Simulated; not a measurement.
A set of 12 reactions (group exchange), with CCSD(T)/CBS values in kJ/mol:

| reaction | ΔE |
| --- | --- |
| `C[S][Sn][SH]` + `CCN` → `[CH3][Sn][SH]` + `CSCN` | 121.2 |
| `CB(F)O[SiH3]` + `CI` → `[SiH3]CI` + `CB(O)F` | 85.8 |
| `[NH2][AlH][SiH]1[SiH2]S1` + `BF` → `[NH2][AlH][BH]F` + `[SiH2]1[SiH2]S1` | 71.2 |
| `C[B]([GaH2])CO` + `CC[SiH3]` → `[SiH3]C[CH2][GaH2]` + `CBCO` | 17.8 |
| `BSC#C` + `C[SiH2]OC(F)(F)F` → `C#CSB[SiH2]C` + `OC(F)(F)F` | 102.0 |
| `CO[SiH2][S][GeH3]` + `BNC` → `CN[BH][GeH3]` + `CO[SiH2]S` | 57.1 |
| `N=C[SiH2][SeH]` + CH₃SH → `SC[SiH2][SeH]` + `C=N` | -5.0 |
| `B[O][AlH][NH2]` + `COCO` → `BOCO` + `C[O][AlH][NH2]` | 22.1 |
| `O[SiH2][SiH2]S` + `[NH2][GaH2]` → `[NH2][GaH][SiH2]O` + `[SiH3]S` | -11.7 |
| `F[CH](F)[SnH2][SH]` + `N=CF` → `[F][SnH2][SH]` + `N=CC(F)F` | -129.6 |
| `BS[SiH2]BC` + `[GaH2][SnH3]` → `C[BH][SnH2][GaH2]` + `BS[SiH3]` | -18.2 |
| `CO[SiH](F)[O][GeH3]` + `CI` → `[GeH3][I]` + `CO[SiH](F)OC` | 12.9 |

Computed with an electronic-structure code on PBE0-D4/def2-TZVP structures; ΔE is electronic, products minus reactants. CBS: MP2 limit from def2 TZ/QZ plus the TZ coupled-cluster correction, frozen cores. This one scheme is used for every species. DFT in def2-TZVPP. B3LYP here is the variant with VWN-RPA as its local correlation; programs differ in this. Elements past krypton have def2 core potentials. For Ga, Ge, I, Se, Sn outer-core shells are correlated without core-valence functions, which leaves a few kJ/mol of doubt a bond. Scalar relativity is left out up to krypton. Each species was taken in one conformer, which may not be the lowest. Close contacts that the SMILES don't draw, and that count in the energies: O···Ga 2.33 Å in `C[B]([GaH2])CO`.

Task: Give the mean, mean absolute and largest difference (level minus CCSD(T)/CBS, kJ/mol) for: r2SCAN-D4, PBE0-D4, ωB97X-V, ωB97M-V, PBE0, B3LYP, HF/def2-TZVPP, SCS-MP2/def2-TZVPP, CCSD(T)/def2-TZVPP, HF/def2-QZVPP, MP2/def2-QZVPP, SCS-MP2/def2-QZVPP, MP2/CBS(def2), CCSD/CBS(def2). (Best estimate.)

Result: the program gave:
```tsv
level	mean	mean absolute	largest
r2SCAN-D4	2.7	4.2	12.8
PBE0-D4	0.3	6.3	15.9
ωB97X-V	1.3	4.4	9.3
ωB97M-V	1.0	4.0	9.6
PBE0	-0.2	5.8	-15.9
B3LYP	2.0	6.1	12.4
HF/def2-TZVPP	5.0	11.2	33.3
SCS-MP2/def2-TZVPP	1.5	2.5	7.5
CCSD(T)/def2-TZVPP	0.8	1.9	6.8
HF/def2-QZVPP	4.9	11.6	35.3
MP2/def2-QZVPP	0.4	2.7	7.9
SCS-MP2/def2-QZVPP	1.1	3.0	7.8
MP2/CBS(def2)	0.1	3.2	7.8
CCSD/CBS(def2)	0.1	1.8	5.8
```

The largest T1 diagnostic in the set is 0.016, for `C[S][Sn][SH]` (customary mark 0.02).

CCSD(T)/CBS is a level of theory with its own doubt, and the functionals carry their triple-zeta basis error, so these figures describe this set and don't rank the functionals.

Wall times of runs on species here (4 to 13 atoms): PBE0-D4/def2-TZVPP single point (47 runs), 0.3 to 12 s each on 2 to 4 threads, plus one NVIDIA H100 GPU for 6 of the runs; B97M-V/def2-TZVPP single point (38 runs), 0.9 to 22 s each on 2 to 4 threads, plus one NVIDIA H100 GPU for 5 of the runs; CCSD(T)/def2-QZVPP single point (11 runs), 3.9 s to 5.7 min each on 2 to 4 threads, plus one NVIDIA H100 GPU for 5 of the runs; PBE0-D4/def2-TZVP vibrational analysis (35 runs), 2.1 s to 4.9 min each on 2 to 4 threads, plus one NVIDIA H100 GPU for 4 of the runs. They ran on various AMD EPYC, Arm Neoverse and Intel Xeon processors (where recorded). Some hosts and some GPUs were shared with other jobs. The program was a development build.
